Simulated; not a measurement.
Reactions of CH5BFNO (`NB(O)CF`).

Computed with an electronic-structure code on PBE0-D4/def2-TZVP structures; ΔE is electronic, products minus reactants. CBS: MP2 limit from def2 TZ/QZ plus the TZ coupled-cluster correction, frozen cores. This one scheme is used for every species. Functionals use def2-TZVPP. Open shells (•) are unrestricted, without spin–orbit coupling. For Ge outer-core shells are correlated without core-valence functions, which leaves a few kJ/mol of doubt a bond. Scalar relativity is left out up to krypton. Each species was taken in one conformer, which may not be the lowest.

| reaction | CCSD/CBS(def2) (eV) | PBE-D4 (eV) | ωB97X-V (eV) | r2SCAN-D4 (eV) | CCSD(T)/CBS(def2) (eV) |
| --- | --- | --- | --- | --- | --- |
| `NB(O)CF` + `FCNCF` → `NB(O)NCF` + `FCCF` | -0.93 | -0.82 | -0.87 | -0.89 | -0.92 |
| `NB(O)CF` + H–F → `NB(O)F` + `CF` | -1.36 | -1.29 | -1.38 | -1.42 | -1.33 |
| `NB(O)CF` + CH₃SH → `CSB(O)CF` + NH₃ | 0.51 | 0.39 | 0.49 | 0.43 | 0.46 |
| `NB(O)CF` → `[CH2]` (triplet) + `NB(O)F` | 2.46 | 2.78 | 2.78 | 2.38 | 2.59 |
| `NB(O)CF` → `COB(N)F` | -1.44 | -1.32 | -1.40 | -1.43 | -1.42 |
| `NB(O)CF` + `F[SiH](Cl)[GeH3]` → `OB(F)CF` + `N[SiH](Cl)[GeH3]` | 0.34 | 0.30 | 0.32 | 0.31 | 0.33 |
| `NB(O)CF` + `N[SiH](S)Cl` → `NB(N)O` + `FC[SiH](S)Cl` | 0.13 | 0.09 | 0.13 | 0.12 | 0.13 |
| `NB(O)CF` → `N[B]O`• + `[CH2]F`• | 4.54 | 4.39 | 4.61 | 4.23 | 4.61 |
| `NB(O)CF` + `CC([SiH3])BF` → `OB([SiH3])CF` + `CC(N)BF` | 2.24 | 2.11 | 2.17 | 2.25 | 2.24 |
| `NB(O)CF` + `N[SiH](F)CO` → `NB(O)CO` + `N[SiH](F)CF` | 0.13 | 0.11 | 0.12 | 0.11 | 0.13 |

Largest T1 diagnostic: 0.015, for `[CH2]F`•.

Wall times of runs on species here (2 to 13 atoms): PBE-D4/def2-TZVPP single point (26 runs), 0.2 to 3.9 s each on 2 to 4 threads; CCSD(T)/def2-TZVPP single point (26 runs), 0.25 s to 7 min each on 2 to 4 threads, plus one NVIDIA H100 GPU for one of the runs. They ran on various AMD EPYC, Arm Neoverse and Intel Xeon processors (where recorded). Some hosts and some GPUs were shared, so the times are rough. The program was a development build.
